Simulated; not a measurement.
Calculated with an electronic-structure code (gas phase, PBE0-D4/def2-TZVP geometries, no zero-point term in ΔE). CCSD(T)/CBS adds triple-zeta CCSD(T) − MP2 to the extrapolated MP2 energy (def2 sets, frozen cores). DFT in def2-TZVPP. B3LYP here is the variant with VWN-RPA as its local correlation; programs differ in this. For Ge, Mg outer-core shells are correlated without core-valence functions, which leaves a few kJ/mol of doubt a bond. Scalar relativity is left out up to krypton. Each species was taken in one conformer, which may not be the lowest.

Reaction (cleavage of the Si–Si bond): `[SiH3][SiH]1[CH2][GeH2]1` + `[CH3][Mg][OH]` → `[CH3][Mg][O][SiH3]` + `[CH2]1[SiH2][GeH2]1`

| level | ΔE (kJ/mol) | difference from CCSD(T)/CBS |
| --- | --- | --- |
| PBE-D4 | -83.9 | 26.2 |
| r2SCAN-D4 | -103.0 | 7.1 |
| PBE0-D4 | -92.0 | 18.1 |
| ωB97X-V | -107.4 | 2.7 |
| ωB97M-V | -111.1 | -1.0 |
| B2PLYP | -114.8 | -4.7 |
| PBE | -87.3 | 22.8 |
| PBE0 | -95.3 | 14.8 |
| B3LYP | -112.8 | -2.7 |
| HF/def2-TZVPP | -139.7 | -29.6 |
| SCS-MP2/def2-TZVPP | -120.3 | -10.2 |
| CCSD/def2-TZVPP | -114.6 | -4.5 |
| CCSD(T)/def2-TZVPP | -110.4 | -0.3 |
| MP2/def2-QZVPP | -114.2 | -4.1 |
| HF/CBS(def2) | -142.8 | -32.7 |
| CCSD/CBS(def2) | -114.3 | -4.2 |
| CCSD(T)/CBS | -110.1 | 0 |

Largest T1 diagnostic among the species: 0.013.

The D4 term adds +5.5 kJ/mol with B3LYP and +3.3 kJ/mol with PBE0; it sums over pairs of atoms, weighted by their polarisabilities, and B3LYP, whose exchange is more repulsive, gets the larger term. In def2-TZVPP, CCSD(T) changes the Hartree–Fock value by +29.2 kJ/mol (the triples alone add +4.2 kJ/mol) and MP2 changes it by +26.3 kJ/mol. From PBE to PBE0 (25 % exact exchange), in def2-TZVPP and without D4, ΔE moves by −8.0 kJ/mol.

CCSD(T)/CBS has its own doubt, a few kJ/mol and more with outer-core shells, so smaller differences from it don't rank the levels.

Wall-clock times of runs on species here (7 to 12 atoms): PBE0-D4/def2-TZVPP single point (4 runs), 0.7 to 4.5 s each; r2SCAN-D4/def2-TZVPP single point (4 runs), 1.2 to 7 s each; wB97X-V/def2-TZVPP single point (4 runs), 2.2 to 11 s each; wB97M-V/def2-TZVPP single point (4 runs), 2.8 to 16 s each; MP2/def2-QZVPP single point (4 runs), 3.4 to 30 s each; PBE0-D4/def2-TZVP vibrational analysis (3 runs), 21 s to 2.2 min each. They ran on 2 to 4 threads of Arm Neoverse V2 (where recorded). Some hosts were shared, and the program was a development build.
